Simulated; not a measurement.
Species: Bk57+. Configuration: [Kr] 4d4.

All-electron calculation, non-relativistic Kohn-Sham, LB94 model potential, spin-polarised, spherical densities, point nucleus; open shells are filled with parallel spins first (spin-orbit coupling, left out, can overturn this in heavy ions); relativity is left out, which matters for an element this heavy. Program: a radial shooting solver on a logarithmic mesh with Libxc functionals.

Energy parts (hartree):
kinetic: 26610.8959
electron-nucleus: -57929.7550
Hartree: 5073.9946
(The LB94 potential has no energy functional, so no total or exchange-correlation energy is given.)

Orbitals (lengths in bohr, moments of r in powers of bohr; r(90%) holds 90 % of the orbital's charge):
orbital	occ.	eigenvalue (hartree)	r(90%)
1s up	1	-4245.527	0.0277
1s down	1	-4245.541	0.0277
2s up	1	-840.1321	0.0994
2s down	1	-840.0049	0.0994
2p up	3	-818.3529	0.0882
2p down	3	-818.2859	0.0881
3s up	1	-296.9849	0.230
3s down	1	-297.0127	0.230
3p up	3	-286.5594	0.222
3p down	3	-286.5413	0.222
3d up	5	-267.3546	0.198
3d down	5	-267.2208	0.198
4s up	1	-144.3542	0.435
4s down	1	-143.9253	0.435
4p up	3	-139.5104	0.432
4p down	3	-139.0923	0.432
4d up	4	-130.8962	0.421
4d down	0	-130.5365	0.421
5s up	0	-85.82331	0.709
5s down	0	-85.62246	0.710
5p up	0	-83.40919	0.711
5p down	0	-83.21499	0.712

The highest occupied level is 4d up at -3561.9 eV. The electron density at the nucleus is 6.607e+05 e/bohr^3. The spin density at the nucleus is -3.62 e/bohr^3 (1s 1.35, 2s -13.21, 3s 12.98, 4s -4.74). Summed over all electrons, <r^2> = 1.665 bohr^2, which gives a Langevin (diamagnetic) susceptibility term of -1.32 x 10^-6 cm^3/mol. For comparison, the ionisation energy in NIST's Atomic Spectra Database is 3630 eV (theoretical). In exact Kohn-Sham theory the highest level is minus the ionisation energy, but local and semilocal functionals leave it too shallow, through self-interaction and a potential that decays too fast; potentials with the right tail come closer. The density falls to 0.001 e/bohr^3 at r = 0.82 bohr. Spin moment in Bohr magnetons: 4.

The run behind this needed 0.19 s (wall time) on one thread (processor not recorded).
